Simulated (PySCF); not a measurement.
Tc(SH)(CO)5, C5HO5STc (singlet state).
Bonds: Tc1–S2, Tc1–C4, Tc1–C6, Tc1–C8, Tc1–C10, Tc1–C12, C4–O5, C6–O7, C8–O9, C10–O11, C12–O13. Hydrogens: H3 on S2.

Method: PBE0-D3(BJ)/def2-SVP geometry optimisation, gas phase, def2 core potentials past Kr (PySCF 2.14.0); density fitting, grid level 1; the optimiser is geomeTRIC in internal coordinates, started from a GFN2-xTB structure with every atom displaced at random (about 0.03 Å).

Step 3: E = -28438.9329 eV
```
atom  x, y, z in Å  |  force x, y, z in eV/Å
Tc1     0.0908    0.0704   -0.1768   -0.069  -0.132   0.019
S2      0.0205    0.0289    2.3506    0.033   0.026  -0.073
H3     -0.9482   -0.8973    2.5202   -0.001  -0.005  -0.024
C4      0.1323    0.1181   -2.1117   -0.054  -0.033  -0.016
O5      0.1250    0.1396   -3.2565    0.044   0.007   0.028
C6      2.0717    0.0566    0.0404   -0.158   0.109   0.020
O7      3.1905    0.0468    0.2288    0.209  -0.029  -0.010
C8     -1.8923    0.0616   -0.0398    0.069   0.019   0.078
O9     -3.0153    0.0607    0.1326   -0.121  -0.015  -0.064
C10     0.0472    2.0462    0.0228    0.104   0.058   0.113
O11     0.0210    3.1656    0.2133   -0.030   0.092  -0.058
C12     0.1016   -1.9110   -0.0291   -0.062  -0.243   0.040
O13     0.0857   -3.0383    0.1276    0.036   0.148  -0.052
```

Step 4: E = -28438.9381 eV
```
atom  x, y, z in Å  |  force x, y, z in eV/Å
Tc1     0.0832    0.0644   -0.1697   -0.046  -0.025   0.082
S2      0.0400    0.0536    2.3460   -0.006  -0.023   0.040
H3     -0.9264   -0.8725    2.5287    0.001  -0.001  -0.003
C4      0.1221    0.0979   -2.1050   -0.008   0.052  -0.046
O5      0.1252    0.1145   -3.2503    0.020  -0.014   0.054
C6      2.0650    0.0783    0.0492    0.095  -0.058  -0.031
O7      3.1876    0.0802    0.2279   -0.065   0.013  -0.020
C8     -1.9028    0.0487   -0.0468   -0.215   0.028   0.064
O9     -3.0325    0.0395    0.0982    0.225  -0.004  -0.069
C10     0.0667    2.0467    0.0525   -0.032   0.110  -0.050
O11     0.0525    3.1682    0.2374    0.005  -0.083  -0.021
C12     0.0821   -1.9214   -0.0421    0.014  -0.007   0.024
O13     0.0679   -3.0500    0.0962    0.013   0.011  -0.024
```

Step 5: E = -28438.9425 eV
```
atom  x, y, z in Å  |  force x, y, z in eV/Å
Tc1     0.0802    0.0668   -0.1535   -0.004   0.033  -0.015
S2      0.0318    0.0288    2.3594    0.001  -0.002   0.041
H3     -0.9349   -0.9001    2.5253    0.002   0.001   0.008
C4      0.1286    0.1111   -2.0877   -0.021   0.003   0.002
O5      0.1477    0.1349   -3.2324    0.008  -0.006  -0.001
C6      2.0670    0.0660    0.0391    0.064   0.005   0.031
O7      3.1930    0.0601    0.1954   -0.086   0.000  -0.029
C8     -1.9063    0.0598   -0.0328   -0.103  -0.009   0.005
O9     -3.0372    0.0529    0.0936    0.115   0.005  -0.023
C10     0.0556    2.0564    0.0383    0.021   0.025   0.022
O11     0.0356    3.1821    0.1953   -0.004  -0.094  -0.029
C12     0.0864   -1.9208   -0.0249    0.000   0.047   0.000
O13     0.0831   -3.0500    0.1071    0.007  -0.009  -0.012
```

Q: Estimate the geometry and energy of step 6. (The exact step hangs on the optimiser's Hessian estimate; all steps are aligned on step 5, rigid shifts and turns removed.)

A: E = -28438.9434 eV, largest force 0.073 eV/Å
```
atom  x, y, z in Å  |  force x, y, z in eV/Å
Tc1     0.0765    0.0680   -0.1474    0.009  -0.023   0.004
S2      0.0384    0.0273    2.3712    0.000   0.004  -0.011
H3     -0.9271   -0.9018    2.5429    0.000  -0.001  -0.003
C4      0.1244    0.1129   -2.0813    0.008   0.006   0.015
O5      0.1497    0.1371   -3.2257   -0.006  -0.006  -0.012
C6      2.0634    0.0656    0.0421   -0.025   0.008   0.001
O7      3.1896    0.0593    0.1898    0.021  -0.002  -0.003
C8     -1.9094    0.0609   -0.0366    0.060  -0.002  -0.011
O9     -3.0404    0.0540    0.0748   -0.072   0.003   0.008
C10     0.0566    2.0531    0.0378    0.001   0.021   0.017
O11     0.0377    3.1797    0.1837    0.001  -0.004  -0.007
C12     0.0846   -1.9189   -0.0261    0.001  -0.007   0.012
O13     0.0867   -3.0492    0.0969    0.002   0.004  -0.010
```

The energy changes by -0.0009 eV. The first-order estimate −F·Δx gives -0.0021 eV and the mean of the old and new forces, exact on a quadratic surface, -0.0010 eV. The step makes an angle of 76° with the force vector and moves no atom by more than 0.019 Å.

The cost below is that of the whole optimisation. Hardware: AMD EPYC 7R43, one thread, no GPU, on a shared host. Cost: 3.6 min, 0.93 GiB resident at most.
